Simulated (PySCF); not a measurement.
HS (SMILES [SH-]), charge -1, singlet, at a GFN2-xTB geometry (in this run its highest filled SCF level lies above zero, so its values depend strongly on the basis, on diffuse functions most of all). Base run: DF-SVWN5/def2-TZVPD (PySCF).

The PySCF input:
```python
from pyscf import gto, scf, dft
import numpy

mol = gto.M(
    atom='''
S    -0.000000   -0.000000   -0.078636
H     0.000000    0.000000    1.258176
''',
    basis='def2-tzvpd',
    charge=-1,
    spin=0,
    verbose=4,
)
print('smallest overlap eigenvalue', numpy.linalg.eigvalsh(mol.intor('int1e_ovlp'))[0])

mf = dft.RKS(mol)
mf.xc = 'lda,vwn'
mf = mf.density_fit(auxbasis='def2-universal-jkfit')
mf.kernel()
```

Variants of this job, named by their change (in each `scf.addons.remove_linear_dep_` call the trigger `lindep` is set to the same value as `threshold`):

```json
[
 {"change": "base", "ΔE vs base (µEh)": "0.0", "basis functions": "55", "orbitals kept": "55", "SCF cycles": "9", "outcome": "converged"},
 {"change": "remove_linear_dep_ threshold = 1e-2", "ΔE vs base (µEh)": "-", "basis functions": "55", "orbitals kept": "-", "SCF cycles": "50", "outcome": "not converged"},
 {"change": "remove_linear_dep_ threshold = 1e-5", "ΔE vs base (µEh)": "0.0", "basis functions": "55", "orbitals kept": "55", "SCF cycles": "9", "outcome": "converged"},
 {"change": "remove_linear_dep_ threshold = 1e-4", "ΔE vs base (µEh)": "0.0", "basis functions": "55", "orbitals kept": "55", "SCF cycles": "9", "outcome": "converged"},
 {"change": "remove_linear_dep_ threshold = 1e-8", "ΔE vs base (µEh)": "0.0", "basis functions": "55", "orbitals kept": "55", "SCF cycles": "9", "outcome": "converged"},
 {"change": "cart = on", "ΔE vs base (µEh)": "-1217", "basis functions": "61", "orbitals kept": "61", "SCF cycles": "9", "outcome": "converged"},
 {"change": "remove_linear_dep_ threshold = 1e-6", "ΔE vs base (µEh)": "0.0", "basis functions": "55", "orbitals kept": "55", "SCF cycles": "9", "outcome": "converged"},
 {"change": "remove_linear_dep_ threshold = 1e-3", "ΔE vs base (µEh)": "0.0", "basis functions": "55", "orbitals kept": "55", "SCF cycles": "9", "outcome": "converged"}
]
```
